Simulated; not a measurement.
Reactions of `[F][SnH2][PH]S`.

Program: an electronic-structure code. Geometries: PBE0-D4/def2-TZVP. ΔE: electronic, gas phase. CBS: MP2 limit from def2 TZ/QZ plus the TZ coupled-cluster correction, frozen cores. This one scheme is used for every species, atoms too. For atomizations the MP2-based limit and the directly extrapolated one differ by several kJ/mol either way, and by 10 to 25 for some Ge, Se and Sn compounds, so smaller differences from it don't rank the levels. No spin–orbit coupling; open shells (•) take unrestricted orbitals. Spin–orbit coupling would lower the free atoms: a little for F, S; strongly for Sn. def2 core potentials past Kr. For Ga, Sn outer-core shells are correlated without core-valence functions, so the limit isn't a true one: a few kJ/mol of doubt a bond, and 10 to 20 or more in all where bonds break to atoms. Scalar relativity is left out up to krypton. Each species was taken in one conformer, which may not be the lowest. Close contacts that the SMILES don't draw, and that count in the energies: Ga···S 2.53 Å in `S[PH][GaH2]`.

Question: Order these by ΔE at CCSD(T)/CBS, lowest first. (Estimate.)
A. `[F][SnH2][PH]S` + `[F][GaH2]` → `[F][SnH2][F]` + `S[PH][GaH2]`
B. `[F][SnH2][PH]S` → F• + 4 H• + P• + S• + Sn•
C. `[F][SnH2][PH]S` + `OC(F)(F)F` → `[F][SnH2][O]C(F)(F)F` + `PS`
D. `[F][SnH2][PH]S` + `N[SiH3]` → `[SiH3]NPS` + `[F][SnH3]`

Answer: C (-1.5 kcal/mol), A (+2.0 kcal/mol), D (+7.2 kcal/mol), B (+512.0 kcal/mol).

Largest T1 diagnostic: 0.014, for `[F][GaH2]`.

Wall-clock times of runs on species here (4 to 10 atoms): PBE0-D4/def2-TZVP relaxation (10 runs), 4 s to 2.4 min each on 2 to 4 threads, plus one NVIDIA H100 GPU for one of the runs; PBE0-D4/def2-TZVP vibrational analysis (9 runs), 9.5 s to 3.3 min each on 2 to 4 threads. They ran on various AMD EPYC and Arm Neoverse processors (where recorded). Some hosts and some GPUs were shared with other jobs. The program was a development build.
